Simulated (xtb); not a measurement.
xtb input (GFN1-xTB):

```bash
xtb mol.xyz --gfn 1 --sp --chrg 0 --uhf 0
```
mol.xyz:
```
1

Hg     0.00000000     0.00000000     0.00000000
```

Output:

```
           -------------------------------------------------
          |                Calculation Setup                |
           -------------------------------------------------

           -------------------------------------------------
          |                 G F N 1 - x T B                 |
           -------------------------------------------------

        Reference                      10.1021/acs.jctc.7b00118
      * Hamiltonian:
        H0-scaling (s, p, d)           1.850000    2.250000    2.000000
        zeta-weighting                 0.000000
      * Dispersion:
        s8                             2.400000
        a1                             0.630000
        a2                             5.000000
        s9                             0.000000
      * Repulsion:
        kExp                           1.500000
        rExp                           1.000000
      * Coulomb:
        alpha                          2.000000
        third order                    atomic
        anisotropic                    false
      * Halogen bond correction:
        rad-scale                      1.300000
        damping                        0.440000

          ...................................................
          :                      SETUP                      :
          :.................................................:
          :  # basis functions                   4          :
          :  # atomic orbitals                   4          :
          :  # shells                            2          :
          :  # electrons                         2          :
          :  # halogen bonds                     0          :
          :  max. iterations                   250          :
          :  Hamiltonian                  GFN1-xTB          :
          :  restarted?                      false          :
          :  GBSA solvation                  false          :
          :  PC potential                    false          :
          :  electronic temp.          300.0000000     K    :
          :  accuracy                    1.0000000          :
          :  -> integral cutoff          0.2500000E+02      :
          :  -> integral neglect         0.1000000E-07      :
          :  -> SCF convergence          0.1000000E-05 Eh   :
          :  -> wf. convergence          0.2000000E-04 e    :
          :  Broyden damping             0.4000000          :
          :  net charge                          0          :
          :  unpaired electrons                  0          :
          ...................................................

 iter      E             dE          RMSdq      gap      omega  full diag
   1     -0.9152520 -0.915252E+00  0.000E+00    8.28       8.3  T
   2     -0.9152520  0.000000E+00  0.000E+00    8.28       8.3  T
   3     -0.9152520  0.000000E+00  0.000E+00    8.28       8.3  T

   *** convergence criteria satisfied after 3 iterations ***

         #    Occupation            Energy/Eh            Energy/eV
      -------------------------------------------------------------
         1        2.0000           -0.4576260             -12.4526 (HOMO)
         2                         -0.1532348              -4.1697 (LUMO)
         3                         -0.1532348              -4.1697
         4                         -0.1532348              -4.1697
      -------------------------------------------------------------
                  HL-Gap            0.3043912 Eh            8.2829 eV
             Fermi-level           -0.3054304 Eh           -8.3112 eV

 SCC (total)                   0 d,  0 h,  0 min,  0.001 sec
 SCC setup                      ...        0 min,  0.000 sec (  8.563%)
Note: The following floating-point exceptions are signalling: IEEE_DENORMAL
normal termination of xtb
 Dispersion                     ...        0 min,  0.000 sec (  6.240%)
 classical contributions        ...        0 min,  0.000 sec (  0.525%)
 integral evaluation            ...        0 min,  0.000 sec (  9.598%)
 iterations                     ...        0 min,  0.001 sec ( 65.447%)
 molecular gradient             ...        0 min,  0.000 sec (  2.215%)
 printout                       ...        0 min,  0.000 sec (  6.069%)

         :::::::::::::::::::::::::::::::::::::::::::::::::::::
         ::                     SUMMARY                     ::
         :::::::::::::::::::::::::::::::::::::::::::::::::::::
         :: total energy              -0.915251978326 Eh    ::
         :: gradient norm              0.000000000000 Eh/a0 ::
         :: HOMO-LUMO gap              8.282906000000 eV    ::
         ::.................................................::
         :: SCC energy                -0.915251978326 Eh    ::
         :: -> electrostatic           0.000000000000 Eh    ::
         :: repulsion energy           0.000000000000 Eh    ::
         :: dispersion energy          0.000000000000 Eh    ::
         :: halogen bond corr.         0.000000000000 Eh    ::
         :: add. restraining           0.000000000000 Eh    ::
         :: total charge               0.000000000000 e     ::
         :::::::::::::::::::::::::::::::::::::::::::::::::::::

           -------------------------------------------------
          |                Property Printout                |
           -------------------------------------------------

    * Orbital Energies and Occupations

         #    Occupation            Energy/Eh            Energy/eV
      -------------------------------------------------------------
         1        2.0000           -0.4576260             -12.4526 (HOMO)
         2                         -0.1532348              -4.1697 (LUMO)
         3                         -0.1532348              -4.1697
         4                         -0.1532348              -4.1697
      -------------------------------------------------------------
                  HL-Gap            0.3043912 Eh            8.2829 eV
             Fermi-level           -0.3054304 Eh           -8.3112 eV

  Mulliken/CM5 charges         n(s)   n(p)   n(d)
     1Hg    0.00000  0.00000   2.000  0.000  0.000

Wiberg/Mayer (AO) data.
largest (>0.10) Wiberg bond orders for each atom

 ---------------------------------------------------------------------------
     #   Z sym  total        # sym  WBO       # sym  WBO       # sym  WBO
 ---------------------------------------------------------------------------
     1  80 Hg   0.000
 ---------------------------------------------------------------------------

 dipole moment from electron density (au)
     X       Y       Z
   0.0000   0.0000   0.0000  total (Debye):    0.000

           -------------------------------------------------
          | TOTAL ENERGY               -0.915251978326 Eh   |
          | GRADIENT NORM               0.000000000000 Eh/α |
          | HOMO-LUMO GAP               8.282906000000 eV   |
           -------------------------------------------------

------------------------------------------------------------------------
------------------------------------------------------------------------
 total:
 SCF:
```
